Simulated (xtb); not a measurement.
MnO, sextet, from a rough starting geometry (GFN-xTB shapes and energies of metal compounds can be far from the true ones).

xtb was given this input:
```
$ xtb mol.xyz --gfn 2 --uhf 5 --opt vtight --json

# file mol.xyz
2

Mn     0.06529538    -0.04182976    -0.79920423
O     -0.01570932     0.08150124     0.79568085
```

### Question
What is the computed total energy at the end of the optimisation (GFN2-xTB (xtb))?

### Answer
-6.6765 Eh

### Question
Predict the dipole moment from GFN2-xTB.

### Answer
6.95 D
